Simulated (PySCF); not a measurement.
Predicted microwave data (PBE0/pcSseg-1 in PySCF (dipole) on a GFN2-xTB geometry, gas phase) for one isomer of C4H6F4O:

| Quantity | Value |
| --- | --- |
| Rotational constants | A = 2992, B = 922.7, C = 738.0 MHz |
| Dipole components | \|μa\| = 1.41 D, \|μb\| = 1.87 D, \|μc\| = 0.59 D |
| Inertial defect | -31.79 u·Å² |
| κ | -0.84 |

Problem. Which structure is it? (One computed conformer of each.)
A. `[OH:1][C@@H:2]([CH:3]([F:4])[F:5])[C@H:6]([F:7])[CH2:8][F:9]` with H–O1–C2–C3 -62°, O1–C2–C3–F4 -173°, O1–C2–C6–F7 -78°, C2–C6–C8–F9 -68°
B. `[CH3:1][C@@H:2]([F:3])[O:4][C@@H:5]([F:6])[CH:7]([F:8])[F:9]` with C1–C2–O4–C5 172°, C2–O4–C5–F6 84°, O4–C5–C7–F8 59°
C. `[CH3:1][C@@H:2]([F:3])[C@H:4]([F:5])[O:6][CH:7]([F:8])[F:9]` with C1–C2–C4–F5 168°, C2–C4–O6–C7 -176°, C4–O6–C7–F8 -174°

Solution. B. It is C[C@@H](F)O[C@@H](F)C(F)F, an asymmetric top, point group C1. The candidates at the same level (rigid rotor, commonest isotopes):

```csv
SMILES,A (MHz),B (MHz),C (MHz),μa (D),μb (D),μc (D),Δ (u·Å²),point group,rotor
C[C@@H](F)[C@H](F)OC(F)F,2889,881.2,793.0,0.29,0.50,0.32,-111.08,C1,near-prolate asymmetric top
O[C@@H](C(F)F)[C@H](F)CF,2029,1111,986.2,0.93,1.24,1.75,-191.59,C1,asymmetric top
C[C@@H](F)O[C@@H](F)C(F)F,2992,922.7,738.0,1.41,1.87,0.59,-31.79,C1,asymmetric top
```

`C[C@@H](F)[C@H](F)OC(F)F` has C 7 % too high; `O[C@@H](C(F)F)[C@H](F)CF` has C 34 % too high. No structure here is proved a minimum.

Time and hardware: 3 timed runs behind this (PBE0/pcSseg-1 NMR shielding; inputs of 15 atoms) took 24 to 37 s of wall time each, on one thread of Arm Neoverse V2 or Intel Xeon Platinum 8488C (where recorded). Some hosts were shared, so the times are rough.
